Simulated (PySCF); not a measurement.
A geometry optimisation, step by step.

Species: Ag(CO)(OH), CHAgO2 (singlet state).
Bonds: Ag1–C2, Ag1–O4, C2–O3. Hydrogens: H5 on O4.

Computed by this run: PBE0-D3(BJ)/def2-SVP geometry optimisation, gas phase, def2 core potentials past Kr in PySCF; density fitting, grid level 1; the optimiser is geomeTRIC in internal coordinates, started from a GFN2-xTB structure with every atom displaced at random (about 0.03 Å). The frame can shift and turn from step to step; on so coarse a grid that alone can change the energy by a few meV, and forces under 0.02 eV/Å are noise.

Step 0: E = -9135.8363 eV, largest atomic force 1.794 eV/Å
```
atom  x, y, z in Å  |  force x, y, z in eV/Å
Ag1     0.071   -0.031   -0.037   -0.072  -0.071  -1.019
C2     -0.116    0.179    1.812    0.112  -0.153  -0.009
O3     -0.232    0.242    2.928   -0.156   0.147   1.199
O4      0.221   -0.051   -1.935    0.082  -0.262  -1.773
H5      0.130   -0.449   -2.830    0.035   0.340   1.603
```

Step 1: E = -9135.9401 eV, largest atomic force 0.588 eV/Å
```
atom  x, y, z in Å  |  force x, y, z in eV/Å
Ag1     0.060   -0.001   -0.074   -0.101  -0.098  -0.144
C2     -0.114    0.175    1.838    0.029  -0.072   0.238
O3     -0.226    0.230    2.962   -0.008   0.031  -0.033
O4      0.214   -0.025   -1.980    0.194   0.537  -0.141
H5      0.140   -0.489   -2.808   -0.115  -0.399   0.080
```

Step 2: E = -9135.9946 eV, largest atomic force 0.884 eV/Å
```
atom  x, y, z in Å  |  force x, y, z in eV/Å
Ag1     0.051    0.040   -0.100   -0.082  -0.180   0.198
C2     -0.109    0.170    1.845   -0.020   0.009   0.250
O3     -0.218    0.211    2.972    0.040  -0.016  -0.389
O4      0.212    0.019   -2.014    0.203   0.850   0.131
H5      0.138   -0.551   -2.765   -0.141  -0.663  -0.190
```

Step 3: E = -9136.0837 eV, largest atomic force 1.193 eV/Å
```
atom  x, y, z in Å  |  force x, y, z in eV/Å
Ag1     0.026    0.167   -0.216    0.068  -0.071   0.942
C2     -0.096    0.154    1.818   -0.176   0.124   0.295
O3     -0.198    0.147    2.949    0.143  -0.040  -1.004
O4      0.226    0.155   -2.158    0.090   1.061   0.268
H5      0.116   -0.734   -2.455   -0.125  -1.075  -0.501
```

Step 4: E = -9136.1142 eV, largest atomic force 0.521 eV/Å
```
atom  x, y, z in Å  |  force x, y, z in eV/Å
Ag1     0.040    0.129   -0.162    0.013  -0.192   0.399
C2     -0.101    0.161    1.832   -0.068   0.099  -0.019
O3     -0.205    0.166    2.959    0.069  -0.040  -0.414
O4      0.223    0.125   -2.103    0.058   0.516   0.032
H5      0.118   -0.691   -2.588   -0.072  -0.383   0.002
```

Step 5: E = -9136.1287 eV, largest atomic force 0.316 eV/Å
```
atom  x, y, z in Å  |  force x, y, z in eV/Å
Ag1     0.038    0.135   -0.167    0.028  -0.134   0.285
C2     -0.097    0.161    1.819   -0.046   0.081  -0.163
O3     -0.195    0.161    2.945    0.043  -0.030  -0.169
O4      0.210    0.142   -2.114    0.008   0.275   0.020
H5      0.118   -0.709   -2.546   -0.032  -0.193   0.026
```

Step 6: E = -9136.1386 eV, largest atomic force 0.162 eV/Å
```
atom  x, y, z in Å  |  force x, y, z in eV/Å
Ag1     0.035    0.131   -0.167    0.023  -0.008   0.009
C2     -0.088    0.164    1.793   -0.010   0.024  -0.160
O3     -0.169    0.160    2.918    0.004  -0.007   0.151
O4      0.169    0.162   -2.118   -0.021  -0.029   0.017
H5      0.127   -0.727   -2.488    0.005   0.019  -0.016
```

Step 7: E = -9136.1390 eV, largest atomic force 0.059 eV/Å
```
atom  x, y, z in Å  |  force x, y, z in eV/Å
Ag1     0.033    0.126   -0.164    0.016  -0.008  -0.018
C2     -0.085    0.167    1.793   -0.011   0.015  -0.042
O3     -0.162    0.165    2.919    0.008  -0.003   0.058
O4      0.157    0.158   -2.115   -0.016  -0.022  -0.002
H5      0.132   -0.727   -2.496    0.004   0.017   0.004
```

Step 8: E = -9136.1392 eV, largest atomic force 0.084 eV/Å
```
atom  x, y, z in Å  |  force x, y, z in eV/Å
Ag1     0.025    0.121   -0.163    0.006   0.003  -0.029
C2     -0.079    0.174    1.793   -0.010   0.000   0.084
O3     -0.144    0.176    2.921    0.010   0.003  -0.054
O4      0.127    0.151   -2.114   -0.008  -0.011  -0.011
H5      0.146   -0.731   -2.499    0.002   0.005   0.011
```

Step 9: E = -9136.1394 eV, largest atomic force 0.123 eV/Å
```
atom  x, y, z in Å  |  force x, y, z in eV/Å
Ag1     0.014    0.116   -0.164   -0.002   0.013  -0.022
C2     -0.071    0.183    1.794   -0.005  -0.013   0.122
O3     -0.121    0.190    2.923    0.007   0.007  -0.099
O4      0.087    0.141   -2.116   -0.003   0.001  -0.010
H5      0.166   -0.739   -2.499    0.002  -0.008   0.009
```

Step 10: E = -9136.1397 eV, largest atomic force 0.077 eV/Å
```
atom  x, y, z in Å  |  force x, y, z in eV/Å
Ag1     0.001    0.113   -0.165   -0.004   0.019  -0.005
C2     -0.064    0.191    1.794    0.001  -0.019   0.074
O3     -0.097    0.204    2.923    0.003   0.007  -0.069
O4      0.046    0.128   -2.119   -0.004   0.003  -0.004
H5      0.189   -0.748   -2.494    0.004  -0.010   0.004
```

Step 11: E = -9136.1398 eV, largest atomic force 0.062 eV/Å
```
atom  x, y, z in Å  |  force x, y, z in eV/Å
Ag1    -0.051    0.095   -0.169   -0.010   0.040   0.016
C2     -0.037    0.219    1.792    0.003  -0.035  -0.051
O3     -0.015    0.258    2.920   -0.005   0.015   0.030
O4     -0.101    0.063   -2.123    0.018  -0.023   0.013
H5      0.278   -0.746   -2.482   -0.005   0.004  -0.008
```

Step 12: E = -9136.1402 eV, largest atomic force 0.036 eV/Å
```
atom  x, y, z in Å  |  force x, y, z in eV/Å
Ag1    -0.042    0.103   -0.169   -0.006   0.022   0.014
C2     -0.042    0.216    1.792    0.003  -0.018  -0.031
O3     -0.029    0.250    2.920   -0.003   0.009   0.013
O4     -0.074    0.075   -2.124    0.007  -0.013   0.007
H5      0.261   -0.754   -2.482   -0.001   0.001  -0.004
```

Step 13: E = -9136.1402 eV, largest atomic force under 0.02 eV/Å
```
atom  x, y, z in Å  |  force x, y, z in eV/Å
Ag1    -0.043    0.108   -0.169    0.000   0.001   0.009
C2     -0.041    0.216    1.791    0.000  -0.001  -0.017
O3     -0.028    0.251    2.920   -0.002   0.002   0.008
O4     -0.073    0.072   -2.123    0.002   0.001   0.001
H5      0.260   -0.758   -2.480    0.001  -0.003   0.000
```

Problem. Summarise the path.

Solution. The energy falls by 7.01 kcal/mol from step 0 to step 13; nine tenths of that is first reached at step 4. It falls at every step. The largest force goes from 1.794 to under 0.02 eV/Å. Among the bonds Ag1–C2 changes most, from 1.870 to 1.963 Å; the atoms move by 0.235 Å rms after alignment.

The cost below is that of the whole optimisation. The run took 54 s of wall time on Arm Neoverse N1, one thread, no GPU (shared host), and the process peaked at 0.31 GiB of memory.
